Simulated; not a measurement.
All-electron atom: the berkelium ion Bk49+ in [Kr] 4d10 4f2. Calculated with a radial shooting solver on a logarithmic mesh with Libxc functionals: scalar-relativistic Kohn-Sham, exchange-only LDA, spin-unpolarised, spherical densities, finite nucleus; Fermi nuclear charge, rms radius 5.82 fm (estimated from 0.836 A^(1/3) + 0.57 fm).

Normalised radial functions P(r) = r R(r), r in bohr:

r	4s
0.001267	0.4230
0.001637	0.4835
0.002114	0.5440
0.002731	0.5990
0.003528	0.6404
0.004521	0.6562
0.005839	0.6318
0.007543	0.5476
0.009744	0.3848
0.01259	0.1320
0.01626	-0.2021
0.021	-0.5715
0.02713	-0.8773
0.03505	-0.9710
0.04527	-0.7021
0.05848	-0.0300
0.07554	0.8340
0.09758	1.3858
0.126	1.0736
0.1628	-0.1806
0.2103	-1.6474
0.2695	-2.2779
0.3482	-1.7962
0.4497	-0.8550
0.5809	-0.2329
0.7504	-0.0323
0.9694	-0.0019
1.252	0.0000
1.617	0.0000

4s: eigenvalue -3764.5 eV, 3 radial nodes at r = 0.0140, 0.0590, 0.158 bohr, <r> = 0.279 bohr, 90 % of the charge inside 0.397 bohr.

The run behind this took 0.11 s (wall time) on one thread of Arm Neoverse V2. The host was shared with other jobs, which can slow a run.
